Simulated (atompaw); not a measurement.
**PBE PAW (atompaw) dataset for S (Z = 16), scalar-relativistic all-electron reference.**

The input file (atompaw 4.2.0.5):

```
S 16
GGA-PBE scalarrelativistic loggrid 1500 logderivrange -3 5 201
3 3 0 0 0 0
3 0 1.5
3 1 4.5
0 0 0
c
c
v
c
v
2
1.55 1.15 1.30 1.40
y
-0.2
n
y
3.5
n
y
0.35
y
1.6
n
custom rrkj vanderbiltortho sinc
3 0.5 troulliermartins
1.55
1.55
1.55
1.55
1.50
1.50
PWSCFOUT
UPFDX 0.0125d0 UPFXMIN -7.d0 UPFZMESH 16.d0
END
```

Command:

```bash
atompaw < S.input > S.log
```

The program printed (summary file):

```
Completed calculations for S (AE)

 Exchange-correlation type: GGA, Perdew-Burke-Ernzerhof

 Radial integration grid is logarithmic
 r0 =   4.9965115E-04 h =   7.9944185E-03   n =      1500 rmax =   8.0000000E+01

 Scalar relativistic calculation

 AEatom converged in  29 iterations
   nz     =  16.00
   delta  =       6.552884837780E-17

 All Electron Orbital energies:
  n  l      occupancy      energy
  1  0      2.0000000E+00 -1.7688803E+02
  2  0      2.0000000E+00 -1.5614007E+01
  3  0      1.5000000E+00 -1.2936606E+00
  2  1      6.0000000E+00 -1.1556178E+01
  3  1      4.5000000E+00 -5.3576876E-01

 Total energy
   Total                    :     -797.71406367120233

 ---
 Completed calculations for S (SC)

 Exchange-correlation type: GGA, Perdew-Burke-Ernzerhof

 Radial integration grid is logarithmic
 r0 =   4.9965115E-04 h =   7.9944185E-03   n =      1500 rmax =   8.0000000E+01

 Scalar relativistic calculation

 SCatom converged in   2 iterations
   nz     =  16.00
   delta  =       2.506132680634E-17

 Valence Electron Orbital energies:
  n  l      occupancy      energy
   3  0      1.5000000E+00 -1.2936606E+00
   3  1      4.5000000E+00 -5.3576876E-01

 Total energy
   Total                    :     -797.71406366836732
   Valence                  :      -65.61474813153211

 PAW parameters:
       lmax =            2
         rc =    1.5534262656264226
        irc =         1007
   rc_shape =    1.1555296247335447
    rc_vloc =    1.3028105960524052
    rc_core =    1.4000393147673784
   Vloc: Norm-conserving Troullier-Martins with l= 3;e=   5.0000E-01
   Projector type: RRKJ pseudization + Vanderbilt ortho.
   Sinc^2 compensation charge shape zeroed at   1.1555E+00

 Number of basis functions     6
 No.   n  nodes  l      Energy         Cp coeff         Occ
  1    3    2    0   -0.1293661E+01  0.1703248E+03  0.1500000E+01
  2  999    3    0   -0.2000000E+00  0.6030104E+02  0.0000000E+00
  3    3    1    1   -0.5357688E+00  0.3008991E+02  0.4500000E+01
  4  999    2    1    0.3500000E+01  0.5644540E+00  0.0000000E+00
  5  999    0    2    0.3500000E+00  0.5573501E+03  0.0000000E+00
  6  999    1    2    0.1600000E+01  0.2305461E+03  0.0000000E+00

 Eigenvalues of overlap operator (in the basis of projectors):
    1        9.13656579E-02
    2        3.06292880E-01
    3        1.74993644E+00
    4        4.26390156E+01
    5        4.61694836E+02
    6        5.47006743E+04

 Orbital leakage outside PAW augmentation regions
   orb  is_core?  %out_of_sphere
   1 0    T           0.00
   2 0    T           0.04
   3 0    F          53.23
   2 1    T           0.07
   3 1    F          68.22

 Summary of PAW energies
   Total valence energy     :    -65.61477573685232
   Smooth energy            :     33.75223601846856
   One center               :    -99.36701175532089
   Smooth kinetic           :      8.20699366395879
   Vloc energy              :     -0.66204959912016
   Smooth exch-corr         :     -4.93254105067471
   One-center xc            :    -45.94649311893036

  Detected negative values for pseudo core + nhat
    which may cause trouble
  Please try reducing rc_core and or adjusting compensation charge shape
```

The run took about 1.3 s on one core of a shared server CPU.
